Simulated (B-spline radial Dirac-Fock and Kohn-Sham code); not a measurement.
Z = 114 (flerovium), transition energy 219 keV. These are calculated numbers from an atomic code on a B-spline grid; the model is a Dirac-Hartree-Slater potential of the neutral atom with a Latter tail (no hole, which puts coefficients of high multipoles low close above an edge), finite nucleus with surface currents. Subshells that would emit electrons below 1 keV are left out.

Q: A pure transition shows α(K) = 0.0795, L1/L2 = 1.25 and L1/L3 = 2.95. What is its multipolarity?
A. M2
B. E3
C. E4
D. M3
E. M1
F. M4
G. E2
H. E1

A: H. For comparison, α(K), L1/L2, L1/L3 are E2 0.0893, 0.156, 0.587; E3 0.0514, 0.116, 0.644; E4 0.0193, 0.0987, 0.606; M1 14.3, 4.46, 624; M2 24.1, 5.60, 7.78; M3 14.6, 4.64, 1.26; M4 5.26, 3.88, 0.487.
